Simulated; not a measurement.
Input:

Input:
```yaml
crystal:
  periodic: [false, false, false]
  atoms:
    - {symbol: C, position_ang: [2.47521776, -0.23631626, 0.06143040]}
    - {symbol: C, position_ang: [1.05306614, -0.59713455, -0.19520546]}
    - {symbol: C, position_ang: [-0.02459892, 0.27860613, -0.28011310]}
    - {symbol: C, position_ang: [0.08370452, 1.64867559, -0.14638399]}
    - {symbol: C, position_ang: [-1.40391634, -0.31855648, -0.48791023]}
    - {symbol: C, position_ang: [-2.10039745, -0.65111918, 0.83462509]}
    - {symbol: H, position_ang: [2.78530795, -0.54650707, 1.06656011]}
    - {symbol: H, position_ang: [3.14032873, -0.75046606, -0.63839414]}
    - {symbol: H, position_ang: [2.66154092, 0.83303317, -0.02380404]}
    - {symbol: H, position_ang: [0.84184722, -1.65585460, -0.30766686]}
    - {symbol: H, position_ang: [1.02597564, 2.14045666, 0.04585499]}
    - {symbol: H, position_ang: [-0.78920879, 2.28158767, -0.23130163]}
    - {symbol: H, position_ang: [-2.01967107, 0.38160622, -1.05696133]}
    - {symbol: H, position_ang: [-1.32018617, -1.22485896, -1.09238580]}
    - {symbol: H, position_ang: [-2.21877182, 0.24539964, 1.44596320]}
    - {symbol: H, position_ang: [-1.51552122, -1.37036840, 1.41132989]}
    - {symbol: H, position_ang: [-3.09009557, -1.07895998, 0.66214914]}
basis:
  gaussian:
    orbitals: def2-TZVPD
hamiltonian:
  xc: {name: SVWN5}
magnetization: {spin_polarized: true, initial_magnetization: 1}
output: {forces: true}
```

Problem. What final total energy does it print?

Solution. -233.05627 Eh (SVWN5/def2-TZVPD). The basis has 321 functions.

It need not be the lowest isomer of its formula.
